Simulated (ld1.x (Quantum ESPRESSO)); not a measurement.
**Scattering properties, PAW potential for Pt (Z = 78)**

```json
{
  "Element": "platinum",
  "Generator": "ld1.x (Quantum ESPRESSO) 7.5",
  "Type": "PAW",
  "Functional": "LDA (PZ)",
  "Relativity": "scalar-relativistic",
  "Frozen core": "[Kr] 4d10 4f14",
  "Valence charge": "18",
  "Reference configuration": "5s2 5p6 5d10 6s0 6p0",
  "Partial waves": "5s (bound): rcut 1.25, rcutus 1.55 bohr; 6s (bound, empty): rcut 1.25, rcutus 1.55 bohr; 5p (bound): rcut 1.50, rcutus 1.65 bohr; 6p (bound, empty): rcut 1.50, rcutus 1.65 bohr; 5d (bound): rcut 1.95, rcutus 2.10 bohr; 5d channel at 1.85 Ry: rcut 1.95, rcutus 2.10 bohr",
  "Local potential": "all-electron potential smoothed inside 1.45 bohr (lloc = -2)",
  "Core correction": "a·sin(br)/r model core, default radius (ld1.x builds one for every PAW set, though the input has nlcc=.false.)",
  "Augmentation charge": "BESSEL, radius 1.30 bohr"
}
```

The phase is arctan(r·u′/u) with u = r·R(r), unwrapped; energies in Ry, scanned from -9 to 5 Ry. A pole is an energy at which the radial function vanishes at the test radius. The pseudo phase is shifted by a multiple of π to meet the all-electron one at the reference energy, and phase errors are pseudo minus all-electron; the curves can meet again beyond the range given. Levels narrower than the energy grid can be missing from the lists of poles.

**Question.** For each channel, where are the poles, and over which energies does the pseudopotential scatter like the atom?

**Answer.**

```csv
channel,radius (bohr),reference energy (Ry),"poles, all-electron","poles, pseudo",unbroken range about the reference energy with phases within 0.05 rad,phase error 1 Ry above the reference energy (rad)
s,2.31,-0.38,"-7.30, 3.25","-7.30, -4.26, 2.59",-3.9 to 2.6,-0.022
p,2.31,-0.05,-3.85,-3.85,the whole range,-0.003
d,2.31,-0.35,0.40,"0.39, 4.00",below 2.8,-0.004
```

The ghost test of this file was not conclusive. Its overlap operator is not positive definite in a basis up to 400 Ry (lowest eigenvalue s -1.14, d -0.01), so the file is unfit for use: the generalised eigenproblem breaks down once the basis is large enough, and its test numbers describe a broken file.

Phases in the s channel:

```json
{"E (Ry)": "-9.00", "all-electron": "1.411", "pseudo": "4.553"}
{"E (Ry)": "-8.76", "all-electron": "1.407", "pseudo": "4.550"}
{"E (Ry)": "-8.52", "all-electron": "1.403", "pseudo": "4.546"}
{"E (Ry)": "-8.28", "all-electron": "1.398", "pseudo": "4.542"}
{"E (Ry)": "-8.04", "all-electron": "1.392", "pseudo": "4.535"}
{"E (Ry)": "-7.80", "all-electron": "1.381", "pseudo": "4.524"}
{"E (Ry)": "-7.56", "all-electron": "1.350", "pseudo": "4.494"}
{"E (Ry)": "-7.32", "all-electron": "-1.528", "pseudo": "1.614"}
{"E (Ry)": "-7.08", "all-electron": "-1.714", "pseudo": "1.430"}
{"E (Ry)": "-6.84", "all-electron": "-1.733", "pseudo": "1.411"}
{"E (Ry)": "-6.60", "all-electron": "-1.743", "pseudo": "1.402"}
{"E (Ry)": "-6.36", "all-electron": "-1.750", "pseudo": "1.395"}
{"E (Ry)": "-6.12", "all-electron": "-1.757", "pseudo": "1.390"}
{"E (Ry)": "-5.88", "all-electron": "-1.763", "pseudo": "1.385"}
{"E (Ry)": "-5.64", "all-electron": "-1.769", "pseudo": "1.380"}
{"E (Ry)": "-5.40", "all-electron": "-1.775", "pseudo": "1.376"}
{"E (Ry)": "-5.16", "all-electron": "-1.782", "pseudo": "1.373"}
{"E (Ry)": "-4.92", "all-electron": "-1.789", "pseudo": "1.372"}
{"E (Ry)": "-4.68", "all-electron": "-1.797", "pseudo": "1.378"}
{"E (Ry)": "-4.44", "all-electron": "-1.805", "pseudo": "1.422"}
{"E (Ry)": "-4.20", "all-electron": "-1.814", "pseudo": "-2.041"}
{"E (Ry)": "-3.96", "all-electron": "-1.824", "pseudo": "-1.879"}
{"E (Ry)": "-3.72", "all-electron": "-1.836", "pseudo": "-1.868"}
{"E (Ry)": "-3.48", "all-electron": "-1.849", "pseudo": "-1.873"}
{"E (Ry)": "-3.24", "all-electron": "-1.863", "pseudo": "-1.883"}
{"E (Ry)": "-3.00", "all-electron": "-1.880", "pseudo": "-1.897"}
{"E (Ry)": "-2.76", "all-electron": "-1.899", "pseudo": "-1.914"}
{"E (Ry)": "-2.52", "all-electron": "-1.922", "pseudo": "-1.936"}
{"E (Ry)": "-2.28", "all-electron": "-1.950", "pseudo": "-1.962"}
{"E (Ry)": "-2.04", "all-electron": "-1.984", "pseudo": "-1.995"}
{"E (Ry)": "-1.80", "all-electron": "-2.026", "pseudo": "-2.037"}
{"E (Ry)": "-1.56", "all-electron": "-2.081", "pseudo": "-2.091"}
{"E (Ry)": "-1.32", "all-electron": "-2.155", "pseudo": "-2.163"}
{"E (Ry)": "-1.08", "all-electron": "-2.257", "pseudo": "-2.264"}
{"E (Ry)": "-0.84", "all-electron": "-2.405", "pseudo": "-2.410"}
{"E (Ry)": "-0.60", "all-electron": "-2.628", "pseudo": "-2.630"}
{"E (Ry)": "-0.36", "all-electron": "-2.954", "pseudo": "-2.954"}
{"E (Ry)": "-0.12", "all-electron": "-3.361", "pseudo": "-3.365"}
{"E (Ry)": "0.12", "all-electron": "-3.741", "pseudo": "-3.753"}
{"E (Ry)": "0.36", "all-electron": "-4.019", "pseudo": "-4.037"}
{"E (Ry)": "0.60", "all-electron": "-4.204", "pseudo": "-4.227"}
{"E (Ry)": "0.84", "all-electron": "-4.330", "pseudo": "-4.355"}
{"E (Ry)": "1.08", "all-electron": "-4.418", "pseudo": "-4.446"}
{"E (Ry)": "1.32", "all-electron": "-4.484", "pseudo": "-4.514"}
{"E (Ry)": "1.56", "all-electron": "-4.534", "pseudo": "-4.566"}
{"E (Ry)": "1.80", "all-electron": "-4.574", "pseudo": "-4.609"}
{"E (Ry)": "2.04", "all-electron": "-4.606", "pseudo": "-4.645"}
{"E (Ry)": "2.28", "all-electron": "-4.633", "pseudo": "-4.676"}
{"E (Ry)": "2.52", "all-electron": "-4.657", "pseudo": "-4.705"}
{"E (Ry)": "2.76", "all-electron": "-4.677", "pseudo": "-4.731"}
{"E (Ry)": "3.00", "all-electron": "-4.695", "pseudo": "-4.757"}
{"E (Ry)": "3.24", "all-electron": "-4.712", "pseudo": "-4.783"}
{"E (Ry)": "3.48", "all-electron": "-4.727", "pseudo": "-4.810"}
{"E (Ry)": "3.72", "all-electron": "-4.742", "pseudo": "-4.840"}
{"E (Ry)": "3.96", "all-electron": "-4.756", "pseudo": "-4.875"}
{"E (Ry)": "4.20", "all-electron": "-4.769", "pseudo": "-4.917"}
{"E (Ry)": "4.44", "all-electron": "-4.782", "pseudo": "-4.972"}
{"E (Ry)": "4.68", "all-electron": "-4.796", "pseudo": "-5.050"}
{"E (Ry)": "4.92", "all-electron": "-4.809", "pseudo": "-5.171"}
```

Run time: the run behind this took 4.4 s (wall time) on one thread (processor not recorded).
